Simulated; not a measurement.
Input: A basis named .json is the Basis Set Exchange file of that set.

Input:
```yaml
crystal:
  periodic: [false, false, false]
  atoms:
    - {symbol: O, position_ang: [-0.00000000, -0.00000000, -1.03556991]}
    - {symbol: Si, position_ang: [0.00000000, 0.00000000, 0.45356387]}
    - {symbol: H, position_ang: [0.00000000, 0.00000000, 1.93466511]}
basis:
  gaussian:
    orbitals: aug-cc-pV_D+d_Z.json
total_charge: 1
magnetization: {spin_polarized: false}
correlation: {method: ccsd_t, electrons: outside_noble_gas}
output: {forces: true}
```

### Question
What final total energy does it print?

### Answer
-364.32606 Eh (CCSD(T)/aug-cc-pV(D+d)Z). The basis has 64 functions.
